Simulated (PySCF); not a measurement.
Match each property card to its molecule.

Structures:
1. `NC(=S)CF`
2. `FC[C@@H]1CC[SiH2]1`
3. `[SiH3]O/C=C\Br`
4. `C[S]1CC[S](C)->[Zn]<-1([CH3])[CH3]`

Card P (geometry GFN2-xTB):
* Rotational constants A, B, C: 4.419, 2.170, 1.834 GHz
* Static isotropic polarisability (wB97X-D/def2-SVPD): 72.6 au
* 13C chemical shifts (computed TMS as zero) by class (GIAO PBE0/pcSseg-1): 87.4 (1 C), 32.6 (1 C), 25.8 (1 C), 5.4 (1 C) ppm
* Isotropic shieldings of nuclei other than C and H, by class (GIAO PBE0/pcSseg-1): 419 (1 F), 386 (1 Si) ppm
* Strongest line among the 8 lowest singlet transitions (TDDFT wB97X-D/def2-SVPD): S7 at 8.43 eV (147 nm, f = 0.112)
* HOMO energy (wB97X-D/def2-SVPD): -9.74 eV
* Lowest triplet excitation (Tamm–Dancoff) (TDA wB97X-D/def2-SVPD): 6.48 eV

Card Q (geometry GFN2-xTB):
- Rotational constants A, B, C: 8.884, 2.504, 1.978 GHz
- Static isotropic polarisability (PBE0/def2-SVPD): 58.3 au
- Lowest singlet excitation (TDDFT PBE0/def2-SVPD): 3.54 eV (351 nm, f = 0.000)
- Isotropic shieldings of nuclei other than C and H, by class (GIAO PBE0/pcSseg-1): 119 (1 N), 414 (1 F), 247 (1 S) ppm
- Strongest line among the 6 lowest singlet transitions (TDDFT PBE0/def2-SVPD): S2 at 5.14 eV (241 nm, f = 0.135)
- Point group: Cs

Card R (geometry PBE0-D3(BJ)/def2-SVP):
- Rotational constants A, B, C: 4.373, 1.493, 1.130 GHz
- Static isotropic polarisability (B3LYP/def2-SVPD): 77.1 au
- Strongest line among the 10 lowest singlet transitions (TDDFT B3LYP/def2-SVPD): S3 at 6.02 eV (206 nm, f = 0.145)
- HOMO energy (B3LYP/def2-SVPD): -6.60 eV
- 13C chemical shifts (computed TMS as zero) by class (GIAO KT2/pcSseg-2): 146.5 (1 C), 94.7 (1 C) ppm
- Core binding energies (ΔSCF SCAN, pcX-2 on the ionised atom, pcseg-1 elsewhere, spin-free X2C, 2p3/2 from a spin–orbit splitting computed afterwards within the 2p shell): Si2p3/2 107.8, C1s 291.2, C1s 292.4, O1s 538.8, Si1s 1847.7 eV

Card S (geometry PBE0-D3(BJ)/def2-SVP):
- Rotational constants A, B, C: 0.869, 0.840, 0.595 GHz
- Static isotropic polarisability (PBE0/def2-SVPD): 142.9 au
- Lowest singlet excitation (TDDFT PBE0/def2-SVPD): 5.43 eV (228 nm, f = 0.004)
- Lowest triplet excitation (Tamm–Dancoff) (TDA PBE0/def2-SVPD): 5.16 eV
- HOMO energy (PBE0/def2-SVPD): -6.22 eV
- Dipole moment (PBE0/def2-SVPD): 5.21 D
- Strongest line among the 15 lowest singlet transitions (TDDFT PBE0/def2-SVPD): S10 at 6.14 eV (202 nm, f = 0.079)

Species are written as SMILES; each is one conformer at its optimised geometry, gas phase, non-relativistic unless stated; the electronic structure was computed with PySCF and density fitting. NMR classes are plain means over equivalent atoms (diastereotopic ones count apart unless rotation or inversion swaps them), as if these changed places fast.

Question: Which card belongs to which structure?

Answer: P = 2, Q = 1, R = 3, S = 4. What ties each card to its structure:
- 1 (card Q), C2H4FNS, monoisotopic mass 93.0 u, 5 heavy atoms: point group Cs; an asymmetric top with C = 1.978 GHz, the highest such constant on the cards; polarisability 58.3 au for 48 electrons.
- 2 (card P), C4H9FSi, monoisotopic mass 104.0 u, 6 heavy atoms: 4 C in 4 classes; the least shielded carbon (87.4 ppm) is an sp3 C–F carbon; an asymmetric top with C = 1.834 GHz; polarisability 72.6 au for 56 electrons.
- 3 (card R), C2H5BrOSi, monoisotopic mass 151.9 u, 5 heavy atoms: 2 C in 2 classes; core lines of C, O and Si; the least shielded carbon (146.5 ppm) is a vinylic carbon bearing oxygen; an asymmetric top with C = 1.130 GHz; polarisability 77.1 au for 74 electrons. NMR values of atoms bound to Br lack the spin–orbit term that these neighbours bring.
- 4 (card S), C6H16S2Zn, monoisotopic mass 216.0 u, 9 heavy atoms: an asymmetric top with C = 0.595 GHz, the lowest such constant on the cards; polarisability 142.9 au for 114 electrons; dipole 5.21 D.

Time and hardware: 10 timed runs behind this (inputs of 9 to 25 atoms) took 10 s to 3 min of wall time each (median 65 s), on 1 to 2 threads of various Arm Neoverse and Intel Xeon processors. Of these: PBE0/pcSseg-1 NMR shielding (2 runs, 9 to 15 atoms), 10 to 16 s each on one thread; TDDFT PBE0/def2-SVPD (2 runs, 9 to 25 atoms), 12 to 97 s each on 1 to 2 threads; TDDFT wB97X-D/def2-SVPD (15 atoms), 63 s on one thread; TDDFT B3LYP/def2-SVPD (10 atoms), 67 s on one thread; KT2/pcSseg-2 NMR shielding (10 atoms), 77 s on one thread; PBE0-D3(BJ)/def2-SVP geometry optimisation (2 runs, 10 to 25 atoms), 82 s to 3 min each on 1 to 2 threads. The times give a sense of scale, and aren't a controlled comparison. The hosts were shared with other jobs, which can slow a run.
